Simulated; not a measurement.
HFSi, SMILES `F[SiH]` (lower singlet) (charge 0, multiplicity 1). This singlet lies 1.68 eV below the relaxed triplet at the level composite: frozen-core CCSD(T) with HF/cc-pVQZ and the correlation energy extrapolated as X^-3 from cc-pVTZ and cc-pVQZ, plus CCSDT(Q) minus CCSD(T) in cc-pVDZ.

Cartesian coordinates (Å):
```xyz
3

F      1.2060    -0.2945     0.0000
Si    -0.0645     0.6981     0.0000
H     -1.1415    -0.4036     0.0000
```
Charge 0, multiplicity 1.

Frozen-core energies in 6-31g from the program at a geometry from PBE0-D3(BJ)/def2-TZVP; the HF reference has <S^2> = 0.00 and the T1 diagnostic is 0.017.

```tsv
level	energy (Ha)
HF	-388.86898
MP2	-389.03568
CCSD	-389.04783
```

Question: Estimate the energies of CCSD(T), CCSDT, CCSDT(Q) and CCSDTQ, and give each level's difference from CCSDTQ.

Answer: 
```csv
level,energy (Ha),difference from CCSDTQ (mHa)
MP2,-389.03568,15.56
CCSD,-389.04783,3.40
CCSD(T),-389.05050,0.73
CCSDT,-389.05078,0.45
CCSDT(Q),-389.05128,-0.05
CCSDTQ,-389.05123,0.00
```
